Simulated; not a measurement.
A set of 12 reactions (hydrolysis), with CCSD(T)/CBS values in kJ/mol:

```tsv
reaction	ΔE
`CN([SiH3])[AsH2]` + H₂O → `O[AsH2]` + `CN[SiH3]`	10.5
`[CH3][Ge][F]` + H₂O → `[CH3][Ge][OH]` + H–F	26.6
`N=C=CC(=N)O` + H₂O → `N=C(O)O` + `C=C=N`	15.5
`CCCCCCCCC` + H₂O → `CCCCCO` + `CCCC`	39.3
`FC[B](Cl)[GaH2]` + H₂O → `OB(Cl)CF` + `[GaH3]`	-121.4
`B[SiH](C)CF` + H₂O → `C[SiH](O)CF` + BH₃	-115.2
`CC(C)[SiH]` + H₂O → `O[SiH]` + `CCC`	-147.4
`BBB[SeH]` + H₂O → `BBO` + `B[SeH]`	-111.0
`CO[CH2][AlH][GaH2]` + H₂O → `CO[CH2][AlH][OH]` + `[GaH3]`	-84.3
`N[SiH2]C(=O)[SeH]` + H₂O → `O=C(O)[SeH]` + `N[SiH3]`	1.4
`FC[NH][AlH][SH]` + H₂O → `[OH][AlH][SH]` + `NCF`	-47.8
`B[SiH](F)CC=N` + H₂O → `B[SiH](O)F` + `CC=N`	-99.1
```

Isolated molecules relaxed with PBE0-D4/def2-TZVP; ΔE leaves out vibrations. CCSD(T)/CBS is the MP2 limit (def2-TZVPP, def2-QZVPP) plus CCSD(T) − MP2 in def2-TZVPP, frozen cores. This one scheme is used for every species. DFT in def2-TZVPP. For As, Ga, Ge, Se outer-core shells are correlated without core-valence functions, which leaves a few kJ/mol of doubt a bond. Scalar relativity is left out up to krypton. One conformer a species, not always the lowest. Close contacts that the SMILES don't draw, and that count in the energies: Ga···O 2.22 Å in `CO[CH2][AlH][GaH2]`.

Q: Give the mean, mean absolute and largest difference (level minus CCSD(T)/CBS, kJ/mol) for: PBE-D4, r2SCAN-D4, PBE0-D4, ωB97M-V, B2PLYP, PBE, r2SCAN, HF/def2-TZVPP, MP2/def2-TZVPP, CCSD/def2-TZVPP, CCSD(T)/def2-TZVPP, MP2/def2-QZVPP, HF/CBS(def2), MP2/CBS(def2). (An estimate is asked.)

A: Computed: 
```
             level   mean  mean absolute  largest
            PBE-D4    2.3            8.1     17.8
         r2SCAN-D4   -5.0            7.6    -12.6
           PBE0-D4    0.1            7.3    -12.8
           ωB97M-V   -7.2            8.1    -15.9
            B2PLYP  -10.8           11.3    -17.6
               PBE   -2.4            9.3    -22.0
            r2SCAN   -6.5            8.6    -16.9
     HF/def2-TZVPP  -24.7           26.7    -42.1
    MP2/def2-TZVPP   -3.3            5.3     -9.7
   CCSD/def2-TZVPP   -6.5            6.5    -12.7
CCSD(T)/def2-TZVPP   -3.8            3.8     -9.0
    MP2/def2-QZVPP   -1.1            4.4     -8.7
      HF/CBS(def2)  -24.8           27.2    -42.9
     MP2/CBS(def2)    0.5            4.0     -7.7
```

The largest T1 diagnostic in the set is 0.016, for `O[SiH]` (customary mark 0.02).

CCSD(T)/CBS is a level of theory with its own doubt, and the functionals carry their triple-zeta basis error, so these figures describe this set and don't rank the functionals.

Wall times of runs on species here (2 to 29 atoms): PBE0-D4/def2-TZVPP single point (36 runs), 0.15 to 13 s each on 2 to 4 threads, plus one NVIDIA H100 GPU for 3 of the runs; B97M-V/def2-TZVPP single point (31 runs), 0.45 to 16 s each on 2 to 4 threads, plus one NVIDIA H100 GPU for 2 of the runs; MP2/def2-QZVPP single point (27 runs), 3.5 to 51 s each on 2 to 4 threads, plus one NVIDIA H100 GPU for 4 of the runs; PBE0-D4/def2-TZVP vibrational analysis (30 runs), 0.8 s to 5.1 min each on 2 to 4 threads, plus one NVIDIA H100 GPU for one of the runs. They ran on various AMD EPYC, Arm Neoverse and Intel Xeon processors (where recorded). Some hosts and some GPUs were shared, and the program was a development build.
